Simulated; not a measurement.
Values are calculated unless marked as measured or tabulated.
Species: Th0.5+. Configuration: [Rn] 7s2 6d(up 1, down 0.5) (fractional occupations, a model configuration).

Level of theory: scalar-relativistic Kohn-Sham, SCAN, spin-polarised, spherical densities, finite nucleus; meta-GGA in the generalised Kohn-Sham scheme; Fermi nuclear charge, rms radius 5.7848 fm (a radial shooting solver on a logarithmic mesh with Libxc functionals).

Energy parts (hartree):
| part | energy |
|---|---|
| total | -26437.4021 |
| kinetic | 30784.4934 |
| electron-nucleus | -66628.7633 |
| Hartree | 9861.6589 |
| exchange-correlation | -454.7912 |

Orbitals (lengths in bohr, moments of r in powers of bohr; r(max) is where P^2 peaks; r(90%) holds 90 % of the orbital's charge):
orbital  occ.  eigenvalue (hartree)    r(max)  r(90%)      <r>
1s up       1             -4043.723  0.008451  0.0261  0.01410
1s down     1             -4043.722  0.008451  0.0261  0.01410
2s up       1             -751.2880   0.04992  0.0924  0.05920
2s down     1             -751.2878   0.04992  0.0924  0.05920
2p up       3             -628.9687   0.04242  0.0897  0.05486
2p down     3             -628.9685   0.04242  0.0897  0.05486
3s up       1             -188.9792    0.1411   0.224   0.1526
3s down     1             -188.9792    0.1411   0.224   0.1526
3p up       3             -154.6695    0.1433   0.234   0.1564
3p down     3             -154.6694    0.1433   0.234   0.1564
3d up       5             -123.7241    0.1172   0.220   0.1423
3d down     5             -123.7239    0.1172   0.220   0.1423
4s up       1             -47.91094    0.3149   0.474   0.3316
4s down     1             -47.91068    0.3149   0.474   0.3316
4p up       3             -36.64684    0.3352   0.514   0.3560
4p down     3             -36.64661    0.3352   0.514   0.3560
4d up       5             -24.88746    0.3389   0.549   0.3705
4d down     5             -24.88716    0.3389   0.549   0.3705
4f up       7             -12.34483    0.2966   0.576   0.3703
4f down     7             -12.34448    0.2967   0.576   0.3703
5s up       1             -10.67713    0.6605   0.986   0.6987
5s down     1             -10.67587    0.6605   0.986   0.6987
5p up       3              -7.25426    0.7327    1.12   0.7849
5p down     3              -7.25259    0.7327    1.12   0.7848
5d up       5              -3.52280    0.8316    1.35   0.9288
5d down     5              -3.52004    0.8316    1.35   0.9287
6s down     1              -1.84053     1.412    2.18    1.540
6s up       1              -1.83585     1.409    2.18    1.538
6p down     3              -1.00051     1.673    2.70    1.875
6p up       3              -0.99913     1.682    2.72    1.885
7s up       1              -0.27573     3.356    5.47    3.790
7s down     1              -0.26410     3.429    5.60    3.891
6d up       1              -0.23217     2.397    4.51    2.967
6d down   0.5              -0.21590     2.385    4.55    2.976

The highest occupied level is 6d down at -5.875 eV. The density falls to 0.001 e/bohr^3 at r = 5.26 bohr. The electron density at the nucleus is 5.726e+06 e/bohr^3 (large components only). Spin moment in Bohr magnetons: 0.5.

Time and hardware: the run behind this needed 0.46 s (wall time) on one thread (processor not recorded).
